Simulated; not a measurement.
Results of a calculation; reference values are marked as such.
Coulomb parameter of the 6d shell of the rutherfordium ion Rf2+ in the model configuration [Rn] 5f14 6d1 7s1, as a second difference U = [E(n + 0.5) + E(n - 0.5) - 2 E(n)] / (0.5)^2 with all orbitals relaxed. "Bare": the charge of the atom changes with n. "Screened": the 7s shell takes up the change at fixed total charge, which measures U(6d,6d) + U(7s,7s) - 2 U(6d,7s). Level of theory: scalar-relativistic Kohn-Sham, BLYP, spin-unpolarised, spherical densities, point nucleus (a radial shooting solver on a logarithmic mesh with Libxc functionals).

case                   configuration  E - E(n) (eV)
start              [Rn] 5f14 6d1 7s1          0.000
bare +0.5        [Rn] 5f14 6d1.5 7s1         -7.410
bare -0.5        [Rn] 5f14 6d0.5 7s1          9.710
screened +0.5  [Rn] 5f14 6d1.5 7s0.5          1.313
screened -0.5  [Rn] 5f14 6d0.5 7s1.5         -1.232

U(bare) = 9.200 eV, U(screened by 7s) = 0.324 eV, against the Slater integral F0(6d,6d) = 10.736 eV with frozen orbitals.

Timing: 5 timed runs behind this took 0.21 s of wall time each, on one thread (processor not recorded).
